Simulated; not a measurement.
Species: Ho57+. Configuration: [Ne].

Method: Dirac Kohn-Sham, PBE, spin-unpolarised, spherical densities, point nucleus; computed with a radial shooting solver on a logarithmic mesh with Libxc functionals.

Energy parts (eV):
total: -242071.04
kinetic: 272548.58
electron-nucleus: -530861.45
Hartree: 19541.89
exchange-correlation: -3300.05

Orbitals (lengths in bohr, moments of r in powers of bohr; <r^-3> diverges for s and p1/2; r(max) is where P^2 peaks):
orbital  occ.  eigenvalue (eV)   r(max)      <r>  <r^-3>       <r^4>  small-component weight
1s1/2       2        -60105.86  0.01310  0.02072       -   9.201e-07                6.28e-02
2s1/2       2        -13637.96  0.07411  0.08600       -   0.0001317                1.45e-02
2p1/2       2        -13261.89  0.05563  0.07149       -  0.00007970                1.44e-02
2p3/2       4        -12370.53  0.06160  0.07831   12060   0.0001061                1.34e-02
3s1/2       0        -5673.938   0.1966   0.2052       -    0.003376                5.84e-03
3p1/2       0        -5546.752   0.1829   0.1927       -    0.002820                5.76e-03
3p3/2       0        -5302.981   0.1931   0.2025    3451    0.003383                5.49e-03

The highest occupied level is 2p3/2 at -12370.5 eV. For comparison, the ionisation energy in NIST's Atomic Spectra Database is 12495 eV (theoretical). In exact Kohn-Sham theory the highest level is minus the ionisation energy, but local and semilocal functionals leave it too shallow, through self-interaction and a potential that decays too fast; potentials with the right tail come closer.

The calculation behind this needed 0.05 s of wall time on one thread (processor not recorded).
